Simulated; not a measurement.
`C=[CH][AlH][OH]` + `CCN` → `C=CNCC` + `[OH][AlH2]`  (substitution at a C–Al bond)

Isolated molecules relaxed with PBE0-D4/def2-TZVP; ΔE leaves out vibrations. CCSD(T)/CBS adds triple-zeta CCSD(T) − MP2 to the extrapolated MP2 energy (def2 sets, frozen cores). This one scheme is used for every species. DFT in def2-TZVPP. One conformer a species, not always the lowest.

`C=[CH][AlH][OH]`:

```xyz
9

C     1.359    0.890   -0.246
C     0.143    1.006    0.293
Al   -1.091   -0.482    0.279
O    -0.503   -1.895   -0.458
H     2.079    1.707   -0.255
H     1.694   -0.036   -0.707
H    -0.111    1.969    0.735
H    -2.556   -0.460    0.888
H    -1.014   -2.699   -0.530
```

`CCN`:

Cartesian coordinates in Å:
```
C -0.002 -0.426 -0.985
C 0.011 0.644 0.096
N -0.006 0.159 1.466
H 0.011 0.015 -1.986
H -0.897 -1.050 -0.906
H 0.870 -1.081 -0.896
H -0.850 1.308 -0.033
H 0.896 1.277 -0.023
H 0.795 -0.438 1.638
H -0.828 -0.409 1.628
```

`C=CNCC`:

Z-matrix (Å, degrees):
```
C
C 1 1.521
N 1 1.446 2 114.6
H 1 1.094 2 110.1 3 -122.2
H 1 1.095 2 109.9 3 121.1
H 2 1.093 1 110.9 3 60.8
H 2 1.093 1 111.0 3 -179.2
H 2 1.093 1 110.8 3 -58.9
C 3 1.375 1 119.4 2 73.4
H 3 1.009 1 114.4 2 -67.3
C 9 1.334 3 127.2 1 -151.9
H 9 1.088 3 113.1 1 31.2
H 11 1.080 9 120.2 3 -174.7
H 11 1.085 9 122.0 3 3.6
```

`[OH][AlH2]`:

Cartesian coordinates in Å:
```
O -0.280 -1.003 0.629
Al 0.031 0.295 -0.416
H -0.066 -0.991 1.561
H 0.710 1.612 0.147
H -0.394 0.087 -1.921
```

(1) Is it downhill or uphill in electronic energy at CCSD(T)/CBS, and by how much? (Estimate.)

(2) What do these levels give: PBE-D4, PBE0-D4, ωB97X-V, B2PLYP, PBE, r2SCAN, PBE0, HF/def2-TZVPP, SCS-MP2/def2-TZVPP, CCSD(T)/def2-TZVPP, MP2/def2-QZVPP, CCSD/CBS(def2)? (An estimate is asked.)

Largest T1 diagnostic among the species: 0.012.

Results:

(1) Computed: Uphill: ΔE = +0.43 eV.

(2) Computed: PBE-D4 0.27, PBE0-D4 0.30, ωB97X-V 0.33, B2PLYP 0.37, PBE 0.29, r2SCAN 0.32, PBE0 0.32, HF/def2-TZVPP 0.41, SCS-MP2/def2-TZVPP 0.41, CCSD(T)/def2-TZVPP 0.42, MP2/def2-QZVPP 0.40, CCSD/CBS(def2) 0.44 eV.

From PBE to PBE0 (25 % exact exchange), in def2-TZVPP and without D4, ΔE moves by +0.03 eV.

Wall times of runs on species here (5 to 14 atoms): PBE0-D4/def2-TZVPP single point (4 runs), 0.7 to 12 s each on 2 threads, plus one NVIDIA H100 GPU for one of the runs; wB97X-V/def2-TZVPP single point (4 runs), 2.2 to 27 s each on 2 threads, plus one NVIDIA H100 GPU for one of the runs; CCSD(T)/def2-TZVPP single point (4 runs), 2.9 s to 2.7 min each on 2 threads, plus one NVIDIA H100 GPU for one of the runs; PBE0-D4/def2-TZVP vibrational analysis (3 runs), 22 s to 6.6 min each on 2 threads. They ran on AMD EPYC or AMD EPYC 7R13 (where recorded). Some hosts and some GPUs were shared with other jobs. The program was a development build.
